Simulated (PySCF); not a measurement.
# Electronic absorption of CH7GeNOSi

Species: CH₇GeNOSi.
Bonds: O1–C2 (double), C2–Ge3, Ge3–N4, N4–Si5. Hydrogens: H6 on C2; H7, H8 on Ge3; H9 on N4; H10, H11, H12 on Si5.

Theory: PySCF 2.14.0, density-fitted response routines, TDDFT CAM-B3LYP/def2-SVPD, vertical, gas phase, core orbitals frozen in the response. The structure is a single PBE0-D3(BJ)/def2-SVP conformer in the gas phase; no vibrational or solvent corrections. The CAM-B3LYP/def2-SVPD calculation is non-relativistic and has no spin–orbit coupling, an omission that weighs most on germanium. Torsions of this conformer, `[O:1]=[CH:2][GeH2:3][NH:4][SiH3:5]`: O1–C2–Ge3–N4 -2°, C2–Ge3–N4–Si5 -174°.

Question: What does the calculation give for the low-lying excited states?

Answer: 

| state | λ (nm) | E (eV) | f | main configurations (H = HOMO, L = LUMO) |
| --- | --- | --- | --- | --- |
| S1 | 364.4 | 3.40 | 0.0005 | H-1→L (76%), H→L (21%) |
| S2 | 231.8 | 5.35 | 0.0081 | H→L (77%), H-1→L (21%) |
| S3 | 205.9 | 6.02 | 0.0065 | H→L+1 (77%), H-1→L+1 (14%) |
| S4 | 190.8 | 6.50 | 0.028 | H-1→L+1 (75%), H→L+1 (14%) |
| S5 | 182.5 | 6.79 | 0.032 | H→L+2 (40%), H-1→L+2 (34%), H-1→L+3 (13%) |
| S6 | 180.2 | 6.88 | 0.025 | H→L+2 (42%), H-1→L+2 (39%) |
| S7 | 171.9 | 7.21 | 0.028 | H→L+3 (69%), H-1→L+3 (14%) |
| S8 | 165.7 | 7.48 | 0.103 | H-1→L+3 (37%), H-1→L+2 (17%), H-1→L+4 (16%) |
| S9 | 163.3 | 7.59 | 0.0013 | H→L+5 (45%), H→L+4 (12%), H-1→L+5 (8%) |
| S10 | 161.0 | 7.70 | 0.0053 | H→L+4 (50%), H→L+5 (15%), H-1→L+4 (11%) |

Triplets (Tamm–Dancoff): T1 2.75 eV, H-1→L (76%), H→L (20%); T2 5.24 eV, H→L (76%), H-1→L (20%); T3 5.64 eV, H→L+1 (71%), H-1→L+1 (14%); T4 5.86 eV, H-7→L (70%), H-4→L (18%).

The lowest singlet lies at 3.40 eV (364 nm, ultraviolet) and is very weak; its leading configuration is HOMO-1→LUMO (76%). The most intense listed level is S8 at 7.48 eV (166 nm, f = 0.103), 4.08 eV above S1. Löwdin shares by element: HOMO nitrogen 44%, germanium 10%, silicon 10%, oxygen 9% (atoms not listed hold the other 27%); LUMO carbon 41%, oxygen 34%, germanium 12%, hydrogen 7% or more. Weighted by f, the mean energy of these states is 7.06 eV. The listed states span 4.30 eV, and the widest gap between neighbours is 1.95 eV (S1 to S2). Orbital energies (eV): HOMO-3 -11.10, HOMO-2 -10.87, HOMO-1 -8.77, HOMO -8.69, LUMO -0.55, LUMO+1 0.66, LUMO+2 1.00. No computed singlet lies in the visible range (380 to 750 nm); the lowest, at 364 nm, stands 0.14 eV above its violet end (3.26 eV); a Tamm–Dancoff triplet lies at 451 nm, without intensity as long as spin–orbit coupling is left out. The vertical ionisation energy (ΔSCF) is 9.38 eV, 1.67 eV above S10. Only the lowest 10 singlets were computed, as vertical energies without vibronic structure.

The TDDFT CAM-B3LYP/def2-SVPD run behind this (12 atoms in its input) took 4.6 min (wall time) on one thread of Arm Neoverse N1, with a peak memory of 1 GiB. The host was shared with other jobs, which can slow a run.
